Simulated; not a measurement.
Yb IV, 67 electrons, occupied as [Xe] 4f12 6s1 (not the ground configuration). Calculated with a radial shooting solver on a logarithmic mesh with Libxc functionals: non-relativistic Kohn-Sham, PBE, spin-polarised, spherical densities, point nucleus; open shells are filled with parallel spins first (spin-orbit coupling, left out, can overturn this in heavy ions); relativity is left out, which matters for an element this heavy.

Normalised radial functions P(r) = r R(r), r in bohr:

| r | 5p up | 4f down | 6s up |
|---|---|---|---|
| 0.001308 | 0.0011 | 0.0000 | 0.0180 |
| 0.001772 | 0.0020 | 0.0000 | 0.0236 |
| 0.002383 | 0.0035 | 0.0000 | 0.0303 |
| 0.003229 | 0.0062 | 0.0000 | 0.0386 |
| 0.004342 | 0.0108 | 0.0000 | 0.0477 |
| 0.005884 | 0.0187 | 0.0000 | 0.0572 |
| 0.007911 | 0.0314 | 0.0000 | 0.0651 |
| 0.01072 | 0.0522 | 0.0001 | 0.0686 |
| 0.01453 | 0.0835 | 0.0002 | 0.0631 |
| 0.01954 | 0.1254 | 0.0006 | 0.0439 |
| 0.02648 | 0.1769 | 0.0019 | 0.0064 |
| 0.0356 | 0.2222 | 0.0054 | -0.0444 |
| 0.04824 | 0.2349 | 0.0149 | -0.0948 |
| 0.06486 | 0.1748 | 0.0379 | -0.1109 |
| 0.0879 | 0.0120 | 0.0917 | -0.0594 |
| 0.1182 | -0.2048 | 0.1981 | 0.0535 |
| 0.1602 | -0.3398 | 0.3905 | 0.1540 |
| 0.2171 | -0.2028 | 0.6706 | 0.1150 |
| 0.2919 | 0.1834 | 0.9729 | -0.0747 |
| 0.3955 | 0.4983 | 1.1946 | -0.2316 |
| 0.5318 | 0.3408 | 1.2118 | -0.1249 |
| 0.7207 | -0.2648 | 1.0190 | 0.1935 |
| 0.969 | -0.8319 | 0.7245 | 0.3774 |
| 1.313 | -0.9787 | 0.4264 | 0.1786 |
| 1.766 | -0.7036 | 0.2053 | -0.2865 |
| 2.393 | -0.3189 | 0.0729 | -0.6571 |
| 3.243 | -0.0862 | 0.0176 | -0.6374 |
| 4.36 | -0.0126 | 0.0026 | -0.3450 |
| 5.909 | -0.0007 | 0.0002 | -0.0961 |
| 7.945 | 0.0000 | 0.0000 | -0.0123 |

5p up: eigenvalue -62.320 eV, 3 radial nodes at r = 0.0894, 0.257, 0.640 bohr, <r> = 1.39 bohr, 90 % of the charge inside 2.02 bohr. 4f down: eigenvalue -52.346 eV, 0 radial nodes, <r> = 0.677 bohr, 90 % of the charge inside 1.13 bohr. 6s up: eigenvalue -25.673 eV, 5 radial nodes at r = 0.0276, 0.104, 0.263, 0.604, 1.48 bohr, <r> = 2.95 bohr, 90 % of the charge inside 4.18 bohr.

Cost: the run behind this needed 0.29 s of wall time on one thread of Arm Neoverse N1. The host was shared with other jobs, which can slow a run.
